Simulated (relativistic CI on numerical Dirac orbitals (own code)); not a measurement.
## Line list: Forbidden lines, Bh⁴⁷⁺

These numbers are calculated, not measured: Dirac-Coulomb-Breit CI, separate exchange-only KLI orbitals for each configuration, model QED, unscaled Slater integrals (own radial code, finite nucleus).

Configuration list (outside the closed core [Ar] 3d10 4s2): 4p6 4d10 4f14, 4p6 4d10 4f13 5s, 4p6 4d10 4f12 5s2, 4p6 4d10 4f13 5p, 4p6 4d10 4f12 5s 5p, 4p6 4d9 4f14 5s, 4p6 4d10 4f13 5d, 4p6 4d10 4f12 5p2, 4p6 4d9 4f13 5s2, 4p6 4d10 4f12 5s 5d, 4p6 4d10 4f13 5f, 4p6 4d9 4f13 5s 5p, 4p6 4d10 4f12 5p 5d, 4p6 4d9 4f14 5p, 4p6 4d10 4f13 6s, 4p6 4d10 4f13 5g, 4p6 4d9 4f13 5p2, 4p6 4d8 4f14 5s2, 4p6 4d9 4f13 5s 5d, 4p6 4d10 4f12 5d2, 4p6 4d10 4f13 6p, 4p6 4d9 4f14 5d, 4p5 4d10 4f13 5s2, 4p5 4d10 4f14 5s, 4p6 4d10 4f13 6d, 4p6 4d8 4f14 5s 5p, 4p6 4d9 4f13 5p 5d, 4p5 4d10 4f13 5s 5p, 4p6 4d9 4f14 5f, 4p6 4d10 4f13 6f, 4p6 4d10 4f13 7s, 4p6 4d8 4f14 5p2, 4p6 4d8 4f14 5s 5d, 4p6 4d9 4f13 5d2, 4p5 4d10 4f14 5p, 4p6 4d9 4f14 6s. Levels of other configurations are missing.

```csv
λ vac (Å),Lower,Upper,Type,A (s⁻¹),gf,Branching (%)
17.620,4p6 4d10 4f13 5s 3F°_2 [4],4p6 4d10 4f12 5s 5p 3P°_0 [224],E2,2.78e+08,1.29e-05,3.6
18.394,4p6 4d10 4f13 5s 3F°_4 [2],4p6 4d10 4f12 5s 5p 3P°_2 [129],E2,4.02e+08,1.02e-04,5.8
18.562,4p6 4d10 4f13 5s 3F°_4 [2],4p6 4d10 4f12 5s 5p 3H°_6 [126],E2,5.36e+07,3.60e-05,5.2
18.582,4p6 4d10 4f13 5s 1F°_3 [3],4p6 4d10 4f12 5s 5p 3F°_2 [127],E2,3.23e+08,8.36e-05,3.2
18.592,4p6 4d10 4f13 5s 3F°_4 [2],4p6 4d10 4f12 5s 5p 3F°_4 [123],E2,2.84e+08,1.32e-04,5.9
18.624,4p6 4d10 4f13 5s 3F°_4 [2],4p6 4d10 4f12 5s 5p 3G°_4 [122],E2,1.26e+08,5.90e-05,3.1
18.656,4p6 4d10 4f13 5s 1F°_3 [3],4p6 4d10 4f12 5s 5p 3G°_4 [122],E2,6.39e+08,3.00e-04,15.8
24.571,4p6 4d10 4f13 5s 3F°_2 [4],4p6 4d10 4f12 5s 5p 3P°_0 [97],E2,1.85e+08,1.67e-05,3.1
25.373,4p6 4d10 4f13 5s 3F°_2 [4],4p6 4d10 4f12 5s 5p 3F°_2 [86],E2,5.92e+07,2.86e-05,5.2
25.809,4p6 4d10 4f13 5s 3F°_4 [2],4p6 4d10 4f12 5s 5p 5I°_5 [48],E2,1.98e+07,2.17e-05,2.9
59.023,4p6 4d10 4f12 5s 5p 5G°_6 [31],4p6 4d10 4f12 5s 5p 5I°_8 [118],E2,1.13e+07,1.00e-04,20.0
59.098,4p6 4d10 4f12 5s 5p 3K°_6 [63],4p6 4d10 4f12 5s 5p 3K°_8 [171],E2,7.06e+06,6.28e-05,12.5
59.380,4p6 4d10 4f12 5s 5p 3D°_1 [43],4p6 4d10 4f12 5s 5p 3P°_0 [134],M1,3.82e+07,2.02e-05,4.8
61.071,4p6 4d10 4f12 5s 5p 3K°_7 [72],4p6 4d10 4f12 5s 5p 3K°_8 [171],E2,4.43e+06,4.21e-05,7.9
61.071,4p6 4d10 4f12 5s 5p 3K°_7 [72],4p6 4d10 4f12 5s 5p 3K°_8 [171],M1,3.73e+07,3.55e-04,66.3
61.097,4p6 4d10 4f12 5s 5p 3H°_6 [73],4p6 4d10 4f12 5s 5p 3K°_8 [171],E2,6.87e+06,6.53e-05,12.2
61.115,4p6 4d10 4f12 5s 5p 3I°_7 [33],4p6 4d10 4f12 5s 5p 5I°_8 [118],E2,4.56e+06,4.34e-05,8.0
61.115,4p6 4d10 4f12 5s 5p 3I°_7 [33],4p6 4d10 4f12 5s 5p 5I°_8 [118],M1,3.71e+07,3.54e-04,65.5
61.291,4p6 4d10 4f12 5s 5p 3H°_6 [34],4p6 4d10 4f12 5s 5p 5I°_8 [118],E2,3.55e+06,3.40e-05,6.3
413.16,4p6 4d10 4f13 5s 3F°_4 [2],4p6 4d10 4f13 5s 3F°_3 [5],M1,1.95e+05,3.50e-05,n/a
```

Terms are leading LS components. Brackets give the number of a level in order of energy, since labels repeat. The list gives strong lines, with weight on those to low levels, among the lowest 400 of 4990 levels, so that lines to higher ones, which can be the strongest, are missing. Levels whose partners in the same complex of configurations lie outside the list can be far off, and so can their lines. Rates are taken at the computed energies, electric ones in the length gauge.

At this charge energies of transitions that change n are usually good to better than 1 %, and those within a shell (Δn = 0) to a few per cent.

(1) From the table, what is the radiative lifetime of 4p6 4d10 4f12 5s 5p 5I°_8?

Results:

(1) The listed rates from this level add up to about 5.66e+07 s⁻¹, 100 % of its decay; with all channels τ = 1.76e-08 s.

LS names give the leading component of a level, which can be under half, so a name can repeat, a term be missing and a line seem to break the LS rules.

Cost: the calculation behind this took 5.9 s of wall time on one thread (processor not recorded).
